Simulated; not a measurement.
Species: Mc. Configuration: [Rn] 5f14 6d10 7s2 7p3 (a chosen configuration; the ground configuration is not known).

All-electron calculation, Dirac Kohn-Sham, BP86, spin-unpolarised, spherical densities, point nucleus; open shells fill j = l - 1/2 first. Program: a radial shooting solver on a logarithmic mesh with Libxc functionals.

Energy parts (eV):
part                       energy
total                 -1393977.09
kinetic                2131971.50
electron-nucleus      -3995409.72
Hartree                 489943.01
exchange-correlation    -20481.87

Orbitals (lengths in bohr, moments of r in powers of bohr; <r^-3> diverges for s and p1/2; r(90%) holds 90 % of the orbital's charge):
orbital  occ.  eigenvalue (eV)  r(90%)  <r^-3>       <r>   <1/r>
1s1/2       2        -208218.1  0.0177       -  0.009182   209.4
2s1/2       2        -42919.45  0.0615       -   0.03775   56.60
2p1/2       2        -41557.86  0.0517       -   0.02917   56.02
2p3/2       4        -28794.49  0.0706   82200   0.04325   29.68
3s1/2       2        -11562.27   0.151       -    0.1009   19.40
3p1/2       2        -10970.75   0.144       -   0.09336   19.15
3p3/2       4        -7865.935   0.178   22650    0.1185   12.14
3d3/2       4        -7068.028   0.157    4110    0.1008   12.04
3d5/2       6        -6562.622   0.166    2666    0.1075   11.09
4s1/2       2        -3349.463   0.312       -    0.2169   8.134
4p1/2       2        -3072.483   0.310       -    0.2129   7.964
4p3/2       4        -2179.841   0.373    6727    0.2584   5.595
4d3/2       4        -1789.347   0.368    1201    0.2495   5.427
4d5/2       6        -1651.331   0.384   748.8    0.2612   5.089
4f5/2       6        -1140.055   0.365   205.5    0.2401   4.879
4f7/2       8        -1099.095   0.372   185.0    0.2456   4.754
5s1/2       2        -895.1411   0.602       -    0.4275   3.734
5p1/2       2        -772.8087   0.616       -    0.4346   3.598
5p3/2       4        -512.2855   0.739    1957    0.5225   2.685
5d3/2       4        -345.9238   0.790   318.7    0.5491   2.486
5d5/2       6        -310.2134   0.826   194.5    0.5742   2.346
6s1/2       2        -175.2973    1.21       -    0.8592   1.677
6p1/2       2        -130.2726    1.29       -    0.9132   1.553
5f5/2       6        -112.2914   0.973   41.06    0.6506   1.996
5f7/2       8        -104.3694   0.996   36.34    0.6658   1.944
6p3/2       4         -72.2054    1.62   408.0     1.138   1.163
6d3/2       4         -22.4689    2.11   45.35     1.427  0.9145
6d5/2       6         -17.5978    2.28   25.73     1.534  0.8461
7s1/2       2         -17.1866    3.00       -     2.072  0.6312
7p1/2       2          -7.5129    3.83       -     2.560  0.5052
7p3/2       1          -2.6886    5.86   25.40     3.808  0.3311

The highest occupied level is 7p3/2 at -2.689 eV. The density falls to 0.001 e/bohr^3 at r = 4.69 bohr. Summed over all electrons, <r^2> = 91.68 bohr^2, which gives a Langevin (diamagnetic) susceptibility term of -72.6 x 10^-6 cm^3/mol.

The run behind this needed 0.28 s (wall time) on one thread (processor not recorded).
